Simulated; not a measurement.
Gas-phase electronic energies from the program, PBE0-D4/def2-TZVP geometries. CCSD(T)/CBS is the MP2 limit (def2-TZVPP, def2-QZVPP) plus CCSD(T) − MP2 in def2-TZVPP, frozen cores. DFT in def2-TZVPP. B3LYP here is the variant with VWN-RPA as its local correlation; programs differ in this. def2 core potentials past Kr. For Sn outer-core shells are correlated without core-valence functions, which leaves a few kJ/mol of doubt a bond. One conformer a species, not always the lowest.

`[SiH2]1[SiH2][SiH2]1` + `C=[C](F)[SnH2][CH3]` → `F[SiH]1[SiH2][SiH2]1` + `C=[CH][SnH2][CH3]`  (redistribution)

```tsv
level	ΔE (kJ/mol)	difference from CCSD(T)/CBS
r2SCAN-D4	-167.9	14.1
PBE0-D4	-164.7	17.3
B3LYP-D4	-171.2	10.8
ωB97X-V	-167.2	14.8
ωB97M-V	-171.7	10.3
B2PLYP	-177.7	4.3
PBE	-158.2	23.8
PBE0	-164.8	17.2
B3LYP	-171.4	10.6
HF/def2-TZVPP	-183.3	-1.3
SCS-MP2/def2-TZVPP	-184.5	-2.5
HF/def2-QZVPP	-185.5	-3.5
MP2/def2-QZVPP	-190.4	-8.4
SCS-MP2/def2-QZVPP	-188.4	-6.4
HF/CBS(def2)	-185.8	-3.8
CCSD/CBS(def2)	-184.2	-2.2
CCSD(T)/CBS	-182.0	0
```

Largest T1 diagnostic among the species: 0.015.

From PBE to PBE0 (25 % exact exchange), in def2-TZVPP and without D4, ΔE moves by −6.5 kJ/mol.

CCSD(T)/CBS has its own doubt, a few kJ/mol and more with outer-core shells, so smaller differences from it don't rank the levels.

Wall times of runs on species here (9 to 12 atoms): PBE0-D4/def2-TZVPP single point (4 runs), 2 to 7.5 s each; PBE0-D4/def2-TZVP vibrational analysis (3 runs), 1.9 to 5.9 min each. They ran on 2 to 4 threads of various AMD EPYC, Arm Neoverse and Intel Xeon processors (where recorded). Some hosts were shared with other jobs. The program was a development build.
